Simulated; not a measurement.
Computed with an electronic-structure code on PBE0-D4/def2-TZVP structures; ΔE is electronic, products minus reactants. CBS: MP2 limit from def2 TZ/QZ plus the TZ coupled-cluster correction, frozen cores. Elements past krypton have def2 core potentials. For W outer-core shells are correlated without core-valence functions, which leaves a few kJ/mol of doubt a bond. One conformer a species, not always the lowest.

`[NH2][W]([NH2])(=[O])=[S]` + `C=C(C)CN` → `[CH3][W]([NH2])(=[O])=[S]` + `C=C(N)CN`  (formal exchange of groups at a W–N bond)

`[NH2][W]([NH2])(=[O])=[S]`:

Cartesian coordinates in Å:
```
N 1.611 0.435 0.095
W -0.071 -0.488 0.372
N -1.473 0.238 -0.752
O 0.163 -2.103 -0.106
S -0.650 -0.249 2.423
H 2.324 0.107 -0.538
H 1.918 1.233 0.629
H -1.721 -0.151 -1.648
H -2.100 0.977 -0.475
```

`C=C(C)CN`:

Z-matrix (Å, degrees):
```
C
C 1 1.494
H 1 1.092 2 110.4
H 1 1.096 2 110.4 3 -117.5
H 1 1.091 2 111.6 3 121.8
C 2 1.503 1 116.2 3 55.2
C 2 1.329 1 123.0 3 -124.8
N 6 1.458 2 110.8 1 -59.7
H 6 1.097 2 108.6 1 57.9
H 6 1.099 2 108.9 1 174.0
H 7 1.085 2 121.3 1 180.0
H 7 1.085 2 121.6 1 -0.5
H 8 1.013 6 110.1 2 -69.3
H 8 1.012 6 110.8 2 172.1
```

`[CH3][W]([NH2])(=[O])=[S]`:

Z-matrix (Å, degrees):
```
C
W 1 2.111
H 1 1.093 2 110.5
H 1 1.093 2 109.9 3 120.0
H 1 1.094 2 109.6 3 -120.6
N 2 1.928 1 107.4 3 61.5
O 2 1.699 1 104.8 3 -179.7
S 2 2.139 1 106.1 3 -59.3
H 6 1.010 2 123.2 1 100.4
H 6 1.010 2 123.8 1 -96.6
```

`C=C(N)CN`:

```xyz
13

C     1.240    0.862   -1.055
C     0.155    0.525   -0.350
N    -1.132    0.949   -0.609
C     0.250   -0.319    0.891
N    -0.756   -1.375    0.872
H     2.218    0.524   -0.744
H     1.181    1.501   -1.929
H    -1.828    0.286   -0.294
H    -1.301    1.308   -1.534
H     0.035    0.320    1.754
H     1.281   -0.677    0.994
H    -0.851   -1.801    1.783
H    -0.492   -2.104    0.220
```

| species | CCSD(T)/CBS(def2) energy (Eh) |
| --- | --- |
| `[NH2][W]([NH2])(=[O])=[S]` | -651.88184 |
| `C=C(C)CN` | -212.30854 |
| `[CH3][W]([NH2])(=[O])=[S]` | -635.80701 |
| `C=C(N)CN` | -228.35612 |

(1) Work out ΔE.

Largest T1 diagnostic among the species: 0.022, so the coupled-cluster value is less sure than usual.

Answers

(1) ΔE = (-635.80701) + (-228.35612) − (-651.88184) − (-212.30854) = 0.02725 Eh = +17.1 kcal/mol.

In def2-TZVPP, CCSD(T) changes the Hartree–Fock value by −1.1 kcal/mol (the triples alone add −0.0 kcal/mol) and MP2 changes it by −0.8 kcal/mol.

Wall-clock times of runs on species here (9 to 14 atoms): PBE0-D4/def2-TZVPP single point (4 runs), 2 to 3.3 s each; PBE0-D4/def2-TZVP relaxation (4 runs), 18 to 27 s each; PBE0-D4/def2-TZVP vibrational analysis (3 runs), 2.2 to 2.4 min each; CCSD(T)/def2-TZVPP single point (4 runs), 2 to 5.1 min each. They ran on 4 threads of Arm Neoverse V2 or Intel Xeon Platinum 8488C. The hosts were shared, and the program was a development build.
